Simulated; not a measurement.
Correlation energies from several functionals, in hartree. Species: S+ [Ne] 3s2 3p3; Rn [Rn]; Yb2+ [Xe] 4f14; Tb4+ [Xe] 4f7; K16+ [He] 2s1. Calculated with a radial shooting solver on a logarithmic mesh with Libxc functionals: non-relativistic Kohn-Sham, exchange-only PBE, spin-polarised, spherical densities, point nucleus. Every spin shell is full or empty, so the densities are truly spherical. Functionals are evaluated on that one density, not self-consistently.

functional        S+       Rn     Yb2+     Tb4+       K16+
PW92         -1.1559  -8.9884  -7.0449  -6.2266   -0.29003
Chachiyo     -1.1325  -8.8918  -6.9645  -6.1448   -0.28672
PBEsol      -0.63431  -5.9489  -4.5920  -3.9900  -0.077290
P86         -0.61383  -5.9793  -4.6041  -4.0012   -0.13668
AM05         -1.0470  -8.4779  -6.6200  -5.8380   -0.25400
OP (B88)    -0.56262  -4.5763  -3.6178  -3.1725  -0.087542
SCAN        -0.53906  -5.3434  -4.1485  -3.5675  -0.061066
Tao-Mo      -0.49373  -5.2005  -3.9959  -3.4497  -0.041442

Time and hardware: 5 timed runs behind this took 0.11 to 0.42 s of wall time each (median 0.35 s), on one thread (processor not recorded).
